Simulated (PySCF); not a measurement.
In(H)(F)2(SH2) (F2H3InS), SMILES S.[F][InH][F] (of its parts, which are bonded in the computed structure), neutral, multiplicity 1.

Coordinates come from a PBE0-D3(BJ)/def2-SVP optimisation. The def2 effective core potentials stand for the cores of In; spin–orbit coupling is left out.

Method: PySCF with IEF-PCM-B3LYP/def2-SVP.

The values are the electrostatic part of the solvation free energy, E(continuum) − E(gas) at the gas-phase geometry, in a cavity of scaled van der Waals radii (PySCF's table); cavitation and dispersion terms are not included. A continuum can't describe solvent molecules that bind to the metal. In vacuum the orbital gap is 7.36 eV. The dipole moment in vacuum is 2.64 D.

```
solvent           ε  ΔG(elec) (kcal/mol)  dipole (D)  gap (eV)
------------  -----  -------------------  ----------  --------
water         78.36                 -9.8        3.14      7.23
diethylether   4.24                 -6.8        2.98      7.28
2-propanol    19.26                 -9.2        3.11      7.24
```
